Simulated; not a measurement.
PBE against PBE0 for HfBr4, multiplicity 1. Each level is taken at its own relaxed geometries (where no basis is named, def2-TZVP with def2 ECPs; DFT functionals carry a dispersion term only where D3 is named).

The structure compared is the lowest at PBE0 among those that both levels reach and that pass the checks made (modes over 15 cm⁻¹, clear bonding, no singlet with degenerate open orbitals and, where defined, T1 under 0.022 for singlets or 0.03 for open shells and <S²> within 0.1 of the pure value). Its geometry at PBE0:

```xyz
5

Hf     0.0002    -0.0001     0.0001
Br     1.9450    -0.5771    -1.4101
Br     0.7377     0.2955     2.3396
Br    -1.0140     2.1000    -0.8152
Br    -1.6686    -1.8184    -0.1143
```
Charge 0, spin multiplicity 1.

```
quantity                                 PBE   PBE0  PBE − PBE0
-------------------------------------  -----  -----  ----------
mean Br–Hf bond (Å)                    2.484  2.471      +0.013
highest mode (cm⁻¹)                      266    274          -9
harmonic zero-point energy (kcal/mol)   1.92   1.98       -0.06
```

The ab initio and DFT runs are restricted. Only some starts were tried; other isomers or loose complexes may lie lower. Modes are matched by rank, not by symmetry. 

PBE0 is itself an approximate functional, so these are differences between two approximations. Differences are taken before rounding.
Like structures have the same bonds, angles within 12° and torsions within 30°; open shells and d-metal species must also agree within 0.045 Å and 12 % in the top mode, and such a diatomic may not be both longer by over 0.015 Å and stiffer by over 3 % at one level, to screen out the grossest mismatches of electronic state.
Spin–orbit coupling is left out, which matters for heavy atoms.
Bonds are judged by distance (1.2 times the sum of covalent radii, 1.32 for bridging hydrogen, 1.5 where pieces are held stiffly; atoms across a flat four-ring of two O, N, S or halogen bridges, and doubly bridged s-block atoms, are not joined).
